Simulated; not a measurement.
Q: Isoelectronic series with 61 electrons, each ion in its NIST ground configuration. Method: scalar-relativistic Kohn-Sham, PBE, spin-polarised, spherical densities, finite nucleus; open shells are filled with parallel spins first (spin-orbit coupling, left out, can overturn this in heavy ions); Fermi nuclear charge, rms radius of each element as measured or else 0.836 A^(1/3) + 0.57 fm; computed with a radial shooting solver on a logarithmic mesh with Libxc functionals. Total energies (hartree) and orbital eigenvalues (eV) (* marks an orbital that is empty in some or all of the ions):

ion             configuration  E (hartree)      4f up   5s down*
Pm               [Xe] 4f5 6s2  -10020.1236    -3.1584   -40.3584
Eu2+                 [Xe] 4f7  -10842.9751   -17.6306   -56.1320
Tb4+                 [Xe] 4f7  -11705.1971   -56.5496   -91.2891
Ho6+    [Kr] 4d10 4f9 5s2 5p4  -12605.8927   -92.4615  -127.0429
Tm8+   [Kr] 4d10 4f11 5s2 5p2  -13547.4373  -132.1435  -167.9069
Lu10+  [Kr] 4d10 4f12 5s2 5p1  -14530.7657  -183.6061  -216.7872
Ta12+      [Kr] 4d10 4f13 5s2  -15556.3985  -240.6813  -270.5012
Re14+      [Kr] 4d10 4f13 5s2  -16624.1811  -314.1873  -332.3523
Ir16+      [Kr] 4d10 4f13 5s2  -17734.7251  -395.5386  -399.8637
Au18+      [Kr] 4d10 4f13 5s2  -18888.8308  -484.4913  -473.0001
Tl20+      [Kr] 4d10 4f13 5s2  -20087.3566  -580.8718  -551.7703
Bi22+      [Kr] 4d10 4f13 5s2  -21331.2375  -684.5531  -636.2135
At24+      [Kr] 4d10 4f14 5s1  -22623.9158  -780.5173  -719.6982
Ac28+      [Kr] 4d10 4f14 5s1  -25349.6612  -1021.534  -916.7337
Pa30+      [Kr] 4d10 4f14 5s1  -26787.0453  -1152.659  -1024.257
Np32+      [Kr] 4d10 4f14 5s1  -28275.8346  -1290.807  -1137.948

Estimate the row of Fr26+ ([Kr] 4d10 4f14 5s1).

A: E (hartree) -23962.1824; 4f up -897.4714; 5s down* -815.2453.

Timing: 17 timed runs behind this took 0.23 to 0.27 s of wall time each (median 0.24 s), on one thread (processor not recorded).
